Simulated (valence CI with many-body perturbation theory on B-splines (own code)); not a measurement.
Results of a calculation; reference values are marked as such.
Basis-set convergence for Ac75+

Level of theory: valence CI with perturbative core correlation (CI+MBPT): four valence electrons over a frozen Dirac-Fock core [Ne], a basis of 9 s, 9 p, 8 d, 6 f, 3 g, 1 h functions for each j, with the one-electron correlation potential Σ1, the two-electron term Σ2, the three-electron term Σ3, Breit, model QED; selected CI, second order for the rest, scaled by the run's own slope (own B-spline code, finite nucleus).

The last digits are not significant, and no measured levels were compared; by estimate large intervals hold to a few tenths of a per cent, small ones and those within an open d or f shell to about a per cent.

The reference run has the lowest level (3s^2 3p1/2^2) J=0 and an ionisation energy of 10485.2 eV. Its largest variational space holds 20000 state functions.

Levels are named by their leading jj configuration (3d3/2^4 stands for four electrons in 3d with j = 3/2), which in mixed levels can hold well under half, so a name can repeat and another be missing.

Changed runs:
A. basis 6 s, 6 p, 5 d, 3 f, 1 g
B. basis 5 s, 5 p, 4 d, 2 f

Excitation energies of the reference run in cm⁻¹, and shifts in cm⁻¹:

```tsv
Level	Reference	A	B
(3s^2 3p1/2 3p3/2) J=1	7015450	-109	-366
(3s^2 3p1/2 3p3/2) J=2	7105570	+26	+74
(3s 3p1/2^2 3p3/2) J=2	8878830	-142	-430
(3s 3p1/2^2 3p3/2) J=1	9129810	-44	-100
(3s^2 3p1/2 3d3/2) J=2	9258560	+106	+247
(3s^2 3p1/2 3d3/2) J=1	9753740	+359	+1295
(3s^2 3p1/2 3d5/2) J=2	11003300	+161	+484
(3s^2 3p1/2 3d5/2) J=3	11024400	+299	+936
(3s 3p1/2^2 3d3/2) J=1	11169000	+5.1	-5.3
(3s 3p1/2^2 3d3/2) J=2	11247700	+116	+399
(3s 3p1/2^2 3d5/2) J=3	12866500	+121	+297
(3s 3p1/2^2 3d5/2) J=2	13011700	+306	+1037
Ionisation energy (eV)	10485.2	-0.032	-0.13
```

Cost: 3 timed runs behind this took 11 to 32 s of wall time each, on one thread of Arm Neoverse V1. The hosts were shared with other jobs.
